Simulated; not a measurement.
All-electron atom: Te I in [Kr] 4d10 5s2 5p4 (the NIST ground configuration).

Method: scalar-relativistic Kohn-Sham, SCAN, spin-polarised, spherical densities, finite nucleus; open shells are filled with parallel spins first (spin-orbit coupling, left out, can overturn this in heavy ions); meta-GGA in the generalised Kohn-Sham scheme; Fermi nuclear charge, rms radius 4.7423 fm; computed with a radial shooting solver on a logarithmic mesh with Libxc functionals.

Energy parts (hartree):
part                        energy
total                  -6795.65501
kinetic                 7120.08299
electron-nucleus      -16437.74321
Hartree                 2698.61420
exchange-correlation    -176.60900

Orbitals (lengths in bohr, moments of r in powers of bohr; <r^-3> diverges for s and p1/2; r(max) is where P^2 peaks):
orbital  occ.  eigenvalue (hartree)      <r^4>  <r^-3>   r(max)
1s up       1             -1164.361  2.876e-06       -  0.01794
1s down     1             -1164.359  2.876e-06       -  0.01794
2s up       1             -179.1930  0.0004924       -   0.1012
2s down     1             -179.1922  0.0004924       -   0.1012
2p up       3             -160.7214  0.0003562    5396  0.08126
2p down     3             -160.7196  0.0003562    5396  0.08126
3s up       1             -35.92262    0.02124       -   0.2921
3s down     1             -35.92115    0.02123       -   0.2921
3p up       3             -29.86705    0.02245    1024   0.2860
3p down     3             -29.86500    0.02245    1024   0.2860
3d up       5             -20.74459    0.01999   140.5   0.2382
3d down     5             -20.74228    0.01998   140.5   0.2382
4s up       1              -6.20030     0.6469       -   0.7019
4s down     1              -6.19571     0.6469       -   0.7022
4p up       3              -4.31435     0.9099   192.1   0.7384
4p down     3              -4.31025     0.9062   191.8   0.7388
4d up       5              -1.56446      2.228   19.44   0.8103
4d down     5              -1.55691      2.152   19.52   0.8105
5s up       1              -0.60182      39.59       -    1.803
5s down     1              -0.53604      38.48       -    1.777
5p up       3              -0.25108      105.3   15.97    2.163
5p down     1              -0.18922      129.0   15.42    2.196

The highest occupied level is 5p down at -5.149 eV. Summed over all electrons, <r^2> = 61.48 bohr^2, which gives a Langevin (diamagnetic) susceptibility term of -48.7 x 10^-6 cm^3/mol. Spin moment in Bohr magnetons: 2. For comparison, the ionisation energy in NIST's Atomic Spectra Database is 9.010 eV (measured). In exact Kohn-Sham theory the highest level is minus the ionisation energy, but local and semilocal functionals leave it too shallow, through self-interaction and a potential that decays too fast; potentials with the right tail come closer. The density falls to 0.001 e/bohr^3 at r = 4.60 bohr.

The run behind this took 0.45 s of wall time on one thread of Arm Neoverse V2. The host was shared, so the time is rough.
